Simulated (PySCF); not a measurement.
Species: CH5GeNOSi.
Atom-mapped SMILES: `[N:1]#[C:2][GeH2:3][O:4][SiH3:5]` (hydrogens: H6, H7 on Ge3; H8, H9, H10 on Si5)

A GFN2-xTB structure was refined with PBE0-D3(BJ)/def2-SVP geometry optimisation, gas phase (PySCF 2.14.0). Its GFN2-xTB values:

```tsv
coordinate	GFN2-xTB
N1≡C2	1.132 Å
C2–Ge3	1.929 Å
Ge3–O4	1.665 Å
Ge3–H6	1.495 Å
O4–Si5	1.660 Å
Si5–H8	1.463 Å
N1–C2–Ge3	179.1°
C2–Ge3–O4	108.4°
Ge3–O4–Si5	156.4°
C2–Ge3–O4–Si5	-13°
```

Task: How do these coordinates change at the PBE0-D3(BJ)/def2-SVP level?

Result: 
```tsv
coordinate	PBE0-D3(BJ)/def2-SVP (Å or °)	change
Ge3–O4	1.759	+0.094
Ge3–H6	1.528	+0.033
Si5–H8	1.493	+0.030
N1≡C2	1.159	+0.027
O4–Si5	1.668	+0.008
C2–Ge3	1.933	+0.004
Ge3–O4–Si5	137.6	-18.8
C2–Ge3–O4	106.7	-1.7
N1–C2–Ge3	178.1	-1.0
C2–Ge3–O4–Si5	-15	-2
```

The energy falls by 0.277 eV over 9 energy and gradient evaluations, the largest force component goes from 0.0700 to 2.3e-04 Eh/bohr, and the atoms move by 0.253 Å rms after alignment. The bond that changes most is Ge3–O4 (ends: germanium bonded to C, O and 2 H; oxygen bonded to Ge and Si), which lengthens by 0.094 Å. Bonds longer at the end by more than 0.005 Å: 6 of 9; shorter: 0. Rotational constants go from 3997, 1535, 1141 to 3385, 1755, 1192 MHz.

The run used 117 basis functions and 65 SCF cycles in all. On an Arm Neoverse V1 with one thread, shared host with 32 logical CPUs at a one-minute load of 20, this took 57 s and 0.48 GiB of memory at its peak.

Not checked by PBE0-D3(BJ)/def2-SVP frequencies. One conformer, not necessarily the lowest.

Shape of the structure used: `[N:1]#[C:2][GeH2:3][O:4][SiH3:5]`: C2–Ge3–O4–Si5 -15°.
